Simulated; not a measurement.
Program: an electronic-structure code. Geometries: PBE0-D4/def2-TZVP. ΔE: electronic, gas phase. CBS: MP2 limit from def2 TZ/QZ plus the TZ coupled-cluster correction, frozen cores. Functionals use def2-TZVPP. For Ga outer-core shells are correlated without core-valence functions, which leaves a few kJ/mol of doubt a bond. Scalar relativity is left out up to krypton. Each species was taken in one conformer, which may not be the lowest.

Reaction (formal exchange of groups at the Si–Ga bond): `N[SiH2][GaH2]` + `CCF` → `N[SiH2]CCF` + `[GaH3]`

| level | ΔE (kJ/mol) |
| --- | --- |
| r2SCAN | 18.1 |
| MP2/def2-TZVPP | 10.2 |
| SCS-MP2/def2-QZVPP | 11.2 |
| MP2/CBS(def2) | 12.2 |

(1) What does CCSD(T)/CBS give? (Best estimate.)

Largest T1 diagnostic among the species: 0.013.

Results:

(1) The calculation gave: +16.9 kJ/mol. The listed levels differ from it by 1.2, -6.7, -5.7, -4.7 kJ/mol.

From PBE to PBE0 (25 % exact exchange), in def2-TZVPP and without D4, ΔE moves by −3.9 kJ/mol.

CCSD(T)/CBS has its own doubt, a few kJ/mol and more with outer-core shells, so smaller differences from it don't rank the levels.

Wall times of runs on species here (4 to 13 atoms): PBE0-D4/def2-TZVPP single point (4 runs), 0.75 to 3.5 s each; CCSD(T)/def2-TZVPP single point (4 runs), 2.8 s to 4.6 min each. They ran on 2 to 4 threads of Arm Neoverse V1 or Arm Neoverse V2 (where recorded). Some hosts were shared with other jobs. The program was a development build.
